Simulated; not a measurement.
Reactions of `[CH3][AlH][CH2][TeH]`.

Computed with an electronic-structure code on PBE0-D4/def2-TZVP structures; ΔE is electronic, products minus reactants. CCSD(T)/CBS adds triple-zeta CCSD(T) − MP2 to the extrapolated MP2 energy (def2 sets, frozen cores). This one scheme is used for every species. Elements past krypton have def2 core potentials. For Br, I, Te outer-core shells are correlated without core-valence functions, which leaves a few kJ/mol of doubt a bond. Scalar relativity is left out up to krypton. Each species was taken in one conformer, which may not be the lowest. Close contacts that the SMILES don't draw, and that count in the energies: Te···Al 2.86 Å in `[CH3][AlH][CH2][TeH]`; S···Al 2.50 Å in `[CH3][AlH][CH2]S`.

**Question.** Order these by ΔE at CCSD(T)/CBS, lowest first. (An estimate is asked.)
A. `[CH3][AlH][CH2][TeH]` + HBr → `[CH3][AlH][CH2]Br` + H₂Te
B. `[CH3][AlH][CH2][TeH]` + `C=CS[SiH3]` → `[CH3][AlH][S][SiH3]` + `C=CC[TeH]`
C. `[CH3][AlH][CH2][TeH]` + `C=C(Cl)I` → `C=[C](Cl)[AlH][CH3]` + `[TeH]CI`
D. `[CH3][AlH][CH2][TeH]` + `NC(F)S` → `NC(F)[TeH]` + `[CH3][AlH][CH2]S`
E. `[CH3][AlH][CH2][TeH]` + `COB(N)F` → `NB(F)[TeH]` + `CO[CH2][AlH][CH3]`
F. `[CH3][AlH][CH2][TeH]` → `C[CH2][AlH][TeH]`
G. `[CH3][AlH][CH2][TeH]` + HI → `[TeH]CI` + `[CH3][AlH2]`
H. `[CH3][AlH][CH2][TeH]` + `NBO` → `NB(O)[TeH]` + `[CH3][AlH][CH3]`

**Answer.** B (-113.2 kJ/mol), F (-77.2 kJ/mol), H (-33.3 kJ/mol), C (+10.3 kJ/mol), D (+31.7 kJ/mol), A (+55.2 kJ/mol), G (+83.7 kJ/mol), E (+184.1 kJ/mol).

Largest T1 diagnostic: 0.012, for `C=CS[SiH3]`.

Wall-clock times of runs on species here (2 to 14 atoms): PBE0-D4/def2-TZVP relaxation (22 runs), 1.4 s to 1.8 min each on 2 to 4 threads, plus one NVIDIA H100 GPU for one of the runs; PBE0-D4/def2-TZVP vibrational analysis (16 runs), 1.5 s to 3.9 min each on 2 to 4 threads. They ran on various AMD EPYC, Arm Neoverse and Intel Xeon processors (where recorded). Some hosts and some GPUs were shared with other jobs. The program was a development build.
